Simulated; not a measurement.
Reactions of `ClB1C=C1`.

Calculated with an electronic-structure code (gas phase, PBE0-D4/def2-TZVP geometries, no zero-point term in ΔE). CBS: MP2 limit from def2 TZ/QZ plus the TZ coupled-cluster correction, frozen cores. This one scheme is used for every species, atoms too. DFT in def2-TZVPP. Open shells (•) are unrestricted, without spin–orbit coupling. Spin–orbit coupling would lower the free atoms: a little for B, C, Cl. Bonds to Br are less sure, by a few kJ/mol each and by 10 to 20 or more in all where they break to atoms, as the def2 sets lack core-valence functions. Scalar relativity is left out up to krypton. One conformer a species, not always the lowest.

```tsv
reaction	PBE-D4 (kJ/mol)	r2SCAN-D4 (kJ/mol)	ωB97X-V (kJ/mol)
`ClB1C=C1` + H–F → `FB1C=C1` + HCl	-29	-34	-34
`ClB1C=C1` + H₂ → `B1C=C1` + HCl	57	57	48
`ClB1C=C1` + CH₄ → `CB1C=C1` + HCl	74	77	73
`ClB1C=C1` + HBr → `BrB1C=C1` + HCl	7	7	7
`ClB1C=C1` → B• + 2 C• + Cl• + 2 H•	2643	2575	2547
`ClB1C=C1` + CH₃OH → `OCB1C=C1` + HCl	72	75	73
`ClB1C=C1` + BH₃ → `BB1C=C1` + HCl	42	48	55
```

(1) Give the CCSD(T)/CBS values in the same order. (Estimate.)

Largest T1 diagnostic: 0.014, for B•.

Results:

(1) Computed: -28, 50, 72, 2, 2521, 73, 55 kJ/mol.

Wall times of runs on species here (2 to 10 atoms): PBE0-D4/def2-TZVPP single point (14 runs), 0.05 to 8 s each; PBE0-D4/def2-TZVP vibrational analysis (14 runs), 0.15 s to 6.6 min each. They ran on 2 threads of various AMD EPYC, Arm Neoverse and Intel Xeon processors (where recorded). Some hosts were shared, and the program was a development build.
